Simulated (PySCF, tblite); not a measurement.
Isomers of C8H8N (doublet state), one GFN2-xTB conformer each. Single-point energies are computed at B3LYP/pcH-1 (PySCF, gas phase, no added dispersion term), electronic only. GFN2-xTB treats the open shell by occupation alone, and not every SCF solution was tested for stability.

**Question.** Rank them by B3LYP/pcH-1 energy, lowest first (kcal/mol).
A. `[CH2:1][C@@H:2]1[CH:3]=[CH:4][C:5]([CH2:6][C:7]#[N:8])=[CH:9]1` (doublet state) with H–C1–C2–C3 -92° and 75°, C4–C5–C6–C7 67°
B. `[H]/[N:7]=[CH:6]\[c:5]1[cH:4][cH:3][c:2]([CH2:1])[cH:9][cH:8]1` (doublet state) with H–C1–C2–C3 0° and 180°, C4–C5–C6–N7 176°
C. `[H]/[N:1]=[C:2]\[CH2:3][C:4]1=[CH:5][C@@H:6]2[C@@H:7]3[C@H:8]1[C@H:9]23` (doublet state) with N1–C2–C3–C4 7°, C2–C3–C4–C5 100°
D. `[N:1]#[C:2][CH:3][C:4]1=[CH:5][CH2:6][C:7]12[CH2:8][CH2:9]2` (doublet state) with C2–C3–C4–C5 180°

**Answer.** B (0.0), A (38.9), D (46.8), C (96.0).

As drawn, the highest has a three-membered ring, which the lowest lacks. GFN2-xTB itself gives, in the same order: 0.0, 39.5, 30.7, 64.0. Both levels put the same isomer lowest; measured from each level's own lowest isomer, the values differ by up to 32.0 kcal/mol ([H]/N=[C]\CC1=C[C@@H]2[C@@H]3[C@H]1[C@H]23: 64.0 against 96.0).

**Question.** What happens when harmonic zero-point energies from GFN2-xTB frequencies are added?

**Answer.** 
```json
{"SMILES": "[H]/N=C\\c1ccc([CH2])cc1", "ZPE (kcal/mol)": "83.1", "electronic (kcal/mol)": "0.0", "with ZPE (kcal/mol)": "0.0"}
{"SMILES": "[CH2][C@@H]1C=CC(CC#N)=C1", "ZPE (kcal/mol)": "81.3", "electronic (kcal/mol)": "38.9", "with ZPE (kcal/mol)": "37.0"}
{"SMILES": "N#C[CH]C1=CCC12CC2", "ZPE (kcal/mol)": "82.8", "electronic (kcal/mol)": "46.8", "with ZPE (kcal/mol)": "46.4"}
{"SMILES": "[H]/N=[C]\\CC1=C[C@@H]2[C@@H]3[C@H]1[C@H]23", "ZPE (kcal/mol)": "82.4", "electronic (kcal/mol)": "96.0", "with ZPE (kcal/mol)": "95.3"}
```

The zero-point energies span 1.8 kcal/mol. The order is unchanged.

Wall-clock times with 17 atoms in the input: PySCF (4 runs), 94 s to 3.8 min each. They ran on one thread of various Arm Neoverse and Intel Xeon processors. The hosts were shared, so the times are rough.
